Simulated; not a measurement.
Species: SnH, charge 1, multiplicity 1. SMILES: [SnH+]

Atoms: Sn1, H2. Bonds: Sn1-H2.

Optimised bond lengths (Å) and angles (degrees) at several levels: SVWN5/def2-TZVP with the program; PBE/def2-TZVP with the program; MP2/def2-TZVP with the program.

```json
[
 {"coordinate": "Sn1-H2", "SVWN5/def2-TZVP": "1.771", "PBE/def2-TZVP": "1.780", "MP2/def2-TZVP": "1.751"}
]
```
